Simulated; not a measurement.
An input meant for C2H4CuNS⁻, that is Cu(CNMe)(SH) with one electron more (charge -1, doublet).

```yaml
crystal:
  periodic: [false, false, false]
  atoms:
    - {symbol: Cu, position_ang: [0.135402, 0.063983, -2.119262]}
    - {symbol: C, position_ang: [0.131371, 0.062058, -0.320448]}
    - {symbol: N, position_ang: [0.123728, 0.058556, 0.855218]}
    - {symbol: C, position_ang: [0.119929, 0.056485, 2.262424]}
    - {symbol: H, position_ang: [1.029246, 0.547587, 2.641107]}
    - {symbol: H, position_ang: [0.090563, -0.977252, 2.639775]}
    - {symbol: H, position_ang: [-0.760490, 0.599213, 2.639415]}
    - {symbol: S, position_ang: [0.176606, 0.083527, -4.259204]}
    - {symbol: H, position_ang: [-1.046355, -0.494148, -4.339035]}
basis:
  gaussian: {orbitals: aug-cc-pVDZ}
total_charge: -1
magnetization: {spin_polarized: true, initial_magnetization: 1}
hamiltonian: {xc: {name: HF}}
correlation: {active_space: {window: {electrons: 2, orbitals: 1}}}
output: {forces: true}
```

```sh
$ dft run in.yaml --threads 4 --pin off --events-out ev --progress --plain --max-ram 3916MiB
```

(1) Predict how the program answers.

Results:

(1) The input was rejected before any iteration.
```
Error: invalid value for `correlation.active_space`: it starts from restricted Hartree–Fock orbitals; set hamiltonian.xc: hf without magnetization.spin_polarized
```

The run behind this (9 atoms in its input) lasted 0.05 s of wall time on 4 threads of Arm Neoverse V1. The host was shared, so the time is rough. The program was a development build.
